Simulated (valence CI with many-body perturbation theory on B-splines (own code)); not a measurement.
Values are calculated unless marked as measured or tabulated.
Energy levels of Db⁺

Method: configuration interaction combined with many-body perturbation theory (CI+MBPT): four valence electrons over a frozen Dirac-Fock core [Rn] 5f14, a basis of 9 s, 9 p, 10 d, 8 f, 5 g, 3 h, 1 i functions for each j, with the one-electron correlation potential Σ1 (screened to all orders), the two-electron term Σ2, the three-electron term Σ3, Breit, model QED; selected single and double excitations, second order for the rest, scaled by the run's own slope (own B-spline code, finite nucleus).

For open d shells near neutrality this method errs by about 400 cm⁻¹ on average, and by 1,000 to 3,000 in the worst levels. Among the levels kept, up to 340 cm⁻¹ of a level comes from second order outside the variational space, and about a tenth of that is noise between levels of different J, which matters for small intervals.

Levels 1 to 45 of 69, with energies above the lowest level, 6d²7s² ³F_2. "Leading %" is the weight of the configuration and term that name the level; weights of strongly mixed levels are sums over their largest components and can fall short. In the jj column 3d3/2^4 stands for four electrons in 3d with j = 3/2.

```
No.  Configuration  Term  J  E (cm⁻¹)  Leading %                   Leading jj      g  Second component
  1         6d²7s²    ³F  2       0.0         74          6d3/2^2 7s^2 (88 %)  0.743    15 % 6d²7s² ¹D
  2         6d²7s²    ³P  0      5814         66          6d3/2^2 7s^2 (64 %)            17 % 6d³7s ³P
  3         6d²7s²    ³F  3      7716         90      6d3/2 6d5/2 7s^2 (90 %)  1.083                  
  4         6d²7s²    ³P  2      8908         33      6d3/2 6d5/2 7s^2 (61 %)  1.240    17 % 6d²7s² ¹D
  5         6d²7s²    ³P  1      9253         42      6d3/2 6d5/2 7s^2 (42 %)  1.062     25 % 6d³7s ⁵F
  6          6d³7s    ⁵F  1     10865         60      6d3/2^2 6d5/2 7s (32 %)  0.527    24 % 6d²7s² ³P
  7         6d²7s²    ³F  4     12593         62      6d3/2 6d5/2 7s^2 (65 %)  1.175    26 % 6d²7s² ¹G
  8          6d³7s    ⁵F  2     12863         80      6d3/2^2 6d5/2 7s (57 %)  1.026      7 % 6d³7s ³D
  9          6d³7s    ⁵F  3     15968         91      6d3/2^2 6d5/2 7s (78 %)  1.245                  
 10         6d²7s²    ¹D  2     18167         40          6d5/2^2 7s^2 (57 %)  1.211    15 % 6d²7s² ³P
 11          6d³7s    ⁵F  4     18446         40      6d3/2^2 6d5/2 7s (43 %)  1.184    27 % 6d²7s² ¹G
 12          6d³7s    ⁵F  4     19985         45      6d3/2 6d5/2^2 7s (37 %)  1.201    24 % 6d²7s² ¹G
 13        6d7s²7p   ³F°  2     21260         37      6d3/2 7s^2 7p1/2 (52 %)  0.720  12 % 6d²7s7p ⁵G°
 14          6d³7s    ⁵F  5     21624         67      6d3/2^2 6d5/2 7s (50 %)  1.326     26 % 6d³7s ³G
 15          6d³7s    ⁵P  1     23313         83      6d3/2^2 6d5/2 7s (62 %)  2.320     8 % 6d²7s² ³P
 16          6d³7s    ⁵P  2     23731         48      6d3/2^2 6d5/2 7s (29 %)  1.500    20 % 6d²7s² ³P
 17          6d³7s    ³G  3     26156         62      6d3/2^2 6d5/2 7s (78 %)  0.924     13 % 6d³7s ³F
 18          6d³7s    ³H  4     27113         41      6d3/2^2 6d5/2 7s (66 %)  0.977     40 % 6d³7s ³G
 19          6d³7s    ³F  2     27288         50      6d3/2^2 6d5/2 7s (55 %)  1.010     22 % 6d³7s ⁵P
 20          6d³7s    ³P  0     27288         48      6d3/2^2 6d5/2 7s (48 %)              22 % 6d⁴ ³P
 21          6d³7s    ⁵P  3     27298         78      6d3/2 6d5/2^2 7s (56 %)  1.532     10 % 6d³7s ³G
 22          6d³7s    ³D  1     27830         37      6d3/2^2 6d5/2 7s (44 %)  0.928     17 % 6d³7s ³P
 23        6d7s²7p   ³D°  1     29093         44      6d3/2 7s^2 7p1/2 (58 %)  0.605  17 % 6d²7s7p ³D°
 24          6d³7s    ³H  5     29735         49      6d3/2 6d5/2^2 7s (40 %)  1.149     23 % 6d³7s ⁵F
 25        6d²7s7p   ⁵G°  2     29883         52      6d3/2^2 7s 7p1/2 (56 %)  0.651  13 % 6d7s²7p ¹D°
 26        6d²7s7p   ⁵G°  3     30443         36      6d3/2^2 7s 7p1/2 (55 %)  1.035  24 % 6d²7s7p ³F°
 27          6d³7s    ³H  4     31982         35      6d3/2 6d5/2^2 7s (42 %)  0.969     30 % 6d³7s ³G
 28          6d³7s    ³D  2     33096         51      6d3/2 6d5/2^2 7s (68 %)  1.160     15 % 6d³7s ³F
 29          6d³7s    ³F  3     33266         44      6d3/2 6d5/2^2 7s (70 %)  1.130     26 % 6d³7s ³D
 30         6d²7s²    ¹S  0     33990         46          6d5/2^2 7s^2 (44 %)              10 % 6d⁴ ³P
 31        6d7s²7p   ³D°  2     34335         22      6d5/2 7s^2 7p1/2 (53 %)  1.175  20 % 6d7s²7p ³P°
 32          6d³7s    ³P  1     34343         28      6d3/2 6d5/2^2 7s (52 %)  1.163     27 % 6d³7s ³D
 33          6d³7s    ³H  6     34841         95      6d3/2 6d5/2^2 7s (95 %)  1.167                  
 34          6d³7s    ³D  3     36299         53      6d3/2 6d5/2^2 7s (59 %)  1.236     21 % 6d³7s ³F
 35          6d³7s    ³P  2     36660         42      6d3/2^2 6d5/2 7s (58 %)  1.214     21 % 6d³7s ³F
 36          6d³7s    ³F  4     36760         54      6d3/2 6d5/2^2 7s (61 %)  1.156     18 % 6d³7s ¹G
 37        6d²7s7p   ⁵G°  3     36853         33  6d3/2 6d5/2 7s 7p1/2 (58 %)  1.105  15 % 6d²7s7p ⁵F°
 38          6d³7s    ³H  5     37360         41            6d5/2^3 7s (49 %)  1.133     39 % 6d³7s ³G
 39          6d³7s    ³P  1     37538         46      6d3/2 6d5/2^2 7s (53 %)  1.404     25 % 6d³7s ¹P
 40        6d²7s7p   ⁵F°  1     37620         45      6d3/2^2 7s 7p1/2 (55 %)  0.565  12 % 6d7s²7p ³P°
 41        6d²7s7p   ⁵F°  2     37816         25      6d3/2^2 7s 7p1/2 (51 %)  1.024  16 % 6d7s²7p ³F°
 42            6d⁴    ⁵D  0     38621         52       6d3/2^2 6d5/2^2 (32 %)            20 % 6d³7s ³P
 43          6d³7s    ¹D  2     38809         24      6d3/2 6d5/2^2 7s (44 %)  1.190     15 % 6d³7s ³P
 44        6d²7s7p   ⁵G°  4     39695         65  6d3/2 6d5/2 7s 7p1/2 (76 %)  1.169  11 % 6d²7s7p ⁵F°
 45          6d³7s    ³F  3     39715         69      6d3/2 6d5/2^2 7s (61 %)  1.130     11 % 6d³7s ³D
```

Names give the largest LS component (configuration and term), which can be under half, so a name can repeat, a term be missing and a line seem to break the LS rules; names also repeat where a configuration has a term twice.

The ionisation energy to 6d²7s ²D3/2 of the next ion comes out as 15.746 eV (NIST: 14 ± 1.6 eV (theoretical)). All 69 levels together are meant to be complete up to 47226 cm⁻¹.

Cost: the run behind this needed 9.7 min of wall time on one thread of Intel Xeon at 2.3 GHz. The host was shared with other jobs.
